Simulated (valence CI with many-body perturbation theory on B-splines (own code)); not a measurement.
**Cm¹⁵⁺: calculated level list**

Method: configuration interaction combined with many-body perturbation theory (CI+MBPT): three valence electrons over a frozen Dirac-Fock core [Xe] 4f14 5d10, a basis of 7 s, 7 p, 7 d, 7 f, 4 g, 2 h functions for each j, with the one-electron correlation potential Σ1 (screened to all orders), the two-electron term Σ2, the three-electron term Σ3, Breit, model QED; selected single and double excitations, second order for the rest, scaled by the run's own slope (own B-spline code, finite nucleus).

No measured levels were compared; by estimate terms of the open shell hold to a few per cent of their energy, and close levels can change places; configurations with another count of f electrons can be misplaced by thousands of cm⁻¹. The lowest computed level is not the ground level that NIST lists (2F°5/2, for many ions itself from theory).

Levels 136 to 180 of 203, with energies above the lowest level, (6s^2 6p1/2) J=1/2. "Leading %" is the weight of the configuration and term that name the level; weights of strongly mixed levels are sums over their largest components and can fall short. In the jj column 3d3/2^4 stands for four electrons in 3d with j = 3/2.

| No. | Configuration | Term | J | E (cm⁻¹) | Leading % | Leading jj | Second component |
| --- | --- | --- | --- | --- | --- | --- | --- |
| 136 | 5f 6p2 | 4D° | 7/2 | 654050 | 27 | 5f5/2 6p1/2 6p3/2 (64 %) | 26 % 5f 6p2 2F° |
| 137 | 5f 6p2 | 2P° | 1/2 | 658230 | 45 | 5f5/2 6p1/2 6p3/2 (76 %) | 32 % 5f 6p2 4D° |
| 138 | 5f 6p2 | 2D° | 3/2 | 659400 | 45 | 5f5/2 6p1/2 6p3/2 (85 %) | 19 % 5f 6p2 4D° |
| 139 | 5f 6p2 | 4F° | 9/2 | 663990 | 45 | 5f7/2 6p1/2 6p3/2 (94 %) | 33 % 5f 6p2 4G° |
| 140 | 5f 6p2 | 2G° | 7/2 | 664840 | 27 | 5f7/2 6p1/2 6p3/2 (70 %) | 23 % 5f 6p2 2F° |
| 141 | 5f 6p2 | 2D° | 5/2 | 665350 | 45 | 5f7/2 6p1/2 6p3/2 (91 %) | 38 % 5f 6p2 4D° |
| 142 | 5f 6p2 | 2H° | 11/2 | 668340 | 48 | 5f7/2 6p1/2 6p3/2 (78 %) | 30 % 5f 6p2 4G° |
| 143 | 5f 6p2 | 2G° | 9/2 | 668460 | 40 | 5f7/2 6p1/2 6p3/2 (53 %) | 15 % 5f2 6p 4H° |
| 144 | 5f 6p2 | 2F° | 7/2 | 669970 | 39 | 5f7/2 6p1/2 6p3/2 (67 %) | 21 % 5f 6p2 4D° |
| 145 | 5f2 6p | 4H° | 7/2 | 673560 | 34 | 5f5/2^2 6p3/2 (71 %) | 15 % 5f2 6p 2G° |
| 146 | 5f2 6p | 4H° | 9/2 | 676080 | 22 | 5f5/2^2 6p3/2 (49 %) | 20 % 5f2 6p 2H° |
| 147 | 5f 6p2 | 2F° | 5/2 | 676330 | 32 | 5f7/2 6p1/2 6p3/2 (65 %) | 18 % 5f 6p2 2D° |
| 148 | 5f 6p2 | 2P° | 3/2 | 678660 | 37 | 5f7/2 6p1/2 6p3/2 (75 %) | 31 % 5f 6p2 2D° |
| 149 | 5f2 6p | 4I° | 11/2 | 680060 | 38 | 5f5/2^2 6p3/2 (63 %) | 32 % 5f2 6p 4H° |
| 150 | 5f2 6p | 4G° | 5/2 | 683210 | 66 | 5f5/2^2 6p3/2 (73 %) | 8 % 5f2 6p 4F° |
| 151 | 5f2 6p | 4F° | 3/2 | 684250 | 34 | 5f5/2^2 6p3/2 (82 %) | 21 % 5f2 6p 4D° |
| 152 | 5f2 6p | 4G° | 9/2 | 687750 | 37 | 5f5/2 5f7/2 6p3/2 (96 %) | 32 % 5f2 6p 2H° |
| 153 | 5f2 6p | 4D° | 1/2 | 688850 | 75 | 5f5/2^2 6p3/2 (66 %) | 9 % 5f 6p2 2P° |
| 154 | 5f2 6p | 4F° | 5/2 | 689300 | 41 | 5f5/2^2 6p3/2 (64 %) | 21 % 5f2 6p 4G° |
| 155 | 5f2 6p | 4I° | 13/2 | 689960 | 64 | 5f5/2 5f7/2 6p3/2 (88 %) | 27 % 5f2 6p 4H° |
| 156 | 5f2 6p | 2H° | 11/2 | 691060 | 42 | 5f5/2 5f7/2 6p3/2 (69 %) | 19 % 5f2 6p 2I° |
| 157 | 5f2 6p | 4G° | 7/2 | 691340 | 34 | 5f5/2^2 6p3/2 (54 %) | 14 % 5f2 6p 2F° |
| 158 | 5f2 6p | 4F° | 7/2 | 694720 | 36 | 5f5/2 5f7/2 6p3/2 (93 %) | 26 % 5f2 6p 4G° |
| 159 | 5f2 6p | 4G° | 11/2 | 696490 | 38 | 5f5/2 5f7/2 6p3/2 (64 %) | 37 % 5f2 6p 2I° |
| 160 | 5f2 6p | 4D° | 3/2 | 697950 | 50 | 5f5/2 5f7/2 6p3/2 (82 %) | 30 % 5f2 6p 2D° |
| 161 | 5f2 6p | 4G° | 9/2 | 698290 | 42 | 5f5/2 5f7/2 6p3/2 (94 %) | 22 % 5f2 6p 4F° |
| 162 | 5f2 6p | 2G° | 7/2 | 699170 | 34 | 5f5/2 5f7/2 6p3/2 (79 %) | 18 % 5f2 6p 2F° |
| 163 | 5f2 6p | 4I° | 15/2 | 700530 | 95 | 5f7/2^2 6p3/2 (67 %) | 5 % 5f2 6p 2K° |
| 164 | 5f2 6p | 2F° | 5/2 | 701690 | 44 | 5f5/2 5f7/2 6p3/2 (82 %) | 30 % 5f2 6p 4D° |
| 165 | 5f2 6p | 2G° | 9/2 | 702420 | 59 | 5f5/2 5f7/2 6p3/2 (80 %) | 15 % 5f2 6p 4G° |
| 166 | 5f2 6p | 2F° | 5/2 | 703710 | 35 | 5f5/2 5f7/2 6p3/2 (71 %) | 29 % 5f2 6p 2D° |
| 167 | 5f2 6p | 4G° | 11/2 | 705480 | 58 | 5f5/2 5f7/2 6p3/2 (55 %) | 20 % 5f2 6p 2H° |
| 168 | 5f2 6p | 2S° | 1/2 | 705580 | 39 | 5f5/2 5f7/2 6p3/2 (88 %) | 28 % 5f2 6p 4P° |
| 169 | 5f2 6p | 2I° | 13/2 | 707710 | 60 | 5f5/2 5f7/2 6p3/2 (58 %) | 31 % 5f2 6p 4H° |
| 170 | 5f2 6p | 2G° | 7/2 | 707740 | 44 | 5f5/2 5f7/2 6p3/2 (71 %) | 16 % 5f2 6p 4F° |
| 171 | 5f2 6p | 4S° | 3/2 | 708010 | 38 | 5f5/2 5f7/2 6p3/2 (62 %) | 25 % 5f2 6p 4P° |
| 172 | 5f2 6p | 2G° | 9/2 | 708590 | 47 | 5f7/2^2 6p3/2 (89 %) | 28 % 5f2 6p 4F° |
| 173 | 6s 6p 6d | 4F° | 3/2 | 711640 | 75 | 6s 6p1/2 6d3/2 (92 %) | 14 % 6s 6p 6d 2D° |
| 174 | 5f2 6p | 2I° | 13/2 | 712410 | 61 | 5f5/2 5f7/2 6p3/2 (52 %) | 30 % 5f2 6p 2K° |
| 175 | 5f2 6p | 2F° | 5/2 | 713370 | 47 | 5f7/2^2 6p3/2 (83 %) | 22 % 5f2 6p 2D° |
| 176 | 5f2 6p | 4D° | 7/2 | 713650 | 44 | 5f5/2 5f7/2 6p3/2 (73 %) | 26 % 5f2 6p 2F° |
| 177 | 5f2 6p | 2H° | 11/2 | 714270 | 65 | 5f7/2^2 6p3/2 (79 %) | 18 % 5f2 6p 4G° |
| 178 | 5f2 6p | 2D° | 3/2 | 717990 | 32 | 5f5/2 5f7/2 6p3/2 (41 %) | 30 % 5f2 6p 2P° |
| 179 | 5f2 6p | 4P° | 5/2 | 720230 | 42 | 5f5/2 5f7/2 6p3/2 (80 %) | 21 % 5f2 6p 2D° |
| 180 | 5f2 6p | 2P° | 1/2 | 721200 | 55 | 5f7/2^2 6p3/2 (68 %) | 16 % 5f2 6p 2S° |

Where two levels of one J and parity lie close, their mixing, g and order are uncertain.

Time and hardware: the calculation behind this took 2.3 min on one thread of Intel Xeon at 2.3 GHz. The host was shared with other jobs, which can slow a run.
